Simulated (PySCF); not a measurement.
AlCl3H2O, neutral, multiplicity 1.

```xyz
7

Al     0.0266    -0.0548     0.0000
Cl     0.1679    -2.1548     0.0000
Cl     0.4765     0.9593     1.8149
Cl     0.4765     0.9593    -1.8149
O     -1.8935     0.3685     0.0000
H     -2.1267     0.8910    -0.7878
H     -2.1267     0.8910     0.7878
```

Geometry optimised at B3LYP-D3(BJ)/def2-SVP. The structure was generated by enumeration; whether it is a known compound was not checked.

The numbers are results of PySCF with KT2/pcSseg-1, not measurements. Non-relativistic, no solvent.

**Question.** Give the absolute GIAO shielding of each atom: isotropic value and principal components (ppm). (The exact figures need the calculation; the answer reports its results.)

**Answer.** 
| atom | σ(iso) | σ11 | σ22 | σ33 | span |
|---|---|---|---|---|---|
| Al1 | 455.1 | 387.1 | 474.6 | 503.6 | 116.5 |
| Cl2 | 924.5 | 851.3 | 871.5 | 1050.6 | 199.3 |
| Cl3 | 924.7 | 855.9 | 860.8 | 1057.4 | 201.5 |
| Cl4 | 924.7 | 855.9 | 860.8 | 1057.4 | 201.5 |
| O5 | 260.2 | 214.5 | 276.1 | 290.0 | 75.5 |
| H6 | 27.9 | 19.7 | 25.1 | 38.8 | 19.0 |
| H7 | 27.9 | 19.7 | 25.1 | 38.8 | 19.0 |
